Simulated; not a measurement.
Consider the ligand exchange at a Ga–S bond: `C[O][Ga]([CH3])[SH]` + H–F → `C[O][Ga]([CH3])[F]` + H₂S.

Program: an electronic-structure code. Geometries: PBE0-D4/def2-TZVP. ΔE: electronic, gas phase. CBS: MP2 limit from def2 TZ/QZ plus the TZ coupled-cluster correction, frozen cores. This one scheme is used for every species. Functionals use def2-TZVPP. For Ga outer-core shells are correlated without core-valence functions, which leaves a few kJ/mol of doubt a bond. Scalar relativity is left out up to krypton. Each species was taken in one conformer, which may not be the lowest.

CCSD(T)/CBS gives +0.09 eV.

(1) Another level gave +0.08 eV. Which?
A. CCSD(T)/def2-TZVPP
B. PBE-QIDH/def2-TZVPP
C. BLYP/def2-TZVPP
D. BHLYP/def2-TZVPP

Largest T1 diagnostic among the species: 0.014.

Answers

(1) B. PBE-QIDH 0.08, CCSD(T)/def2-TZVPP 0.03, BLYP -0.13, BHLYP -0.08 eV.

Leaving LDA and LC-ωPBE aside and taking each functional with its dispersion term where it has one, the values, not all of them listed here, spread over 0.17 eV, from CAM-B3LYP-D4 to HSE06-D4. LDA lies +0.08 eV from PBE without D4. At CCSD(T), def2-SVP lies −0.23 eV from the extrapolated value and def2-TZVPP −0.06 eV. From r2SCAN to r2SCAN0 (25 % exact exchange), in def2-TZVPP and without D4, ΔE moves by +0.04 eV.

CCSD(T)/CBS has its own doubt, a few kJ/mol and more with outer-core shells, so smaller differences from it don't rank the levels.

Wall times of runs on species here (2 to 12 atoms): CCSD(T)/def2-SVP single point (4 runs), 0.15 to 15 s each on 2 threads, plus one NVIDIA H100 GPU for 2 of the runs; PBE0-D4/def2-TZVP vibrational analysis (4 runs), 1.2 s to 3.4 min each on 2 threads, plus one NVIDIA H100 GPU for 2 of the runs. The processor was AMD EPYC 7R13 (where recorded). Some hosts and some GPUs were shared, so the times are rough. The program was a development build.
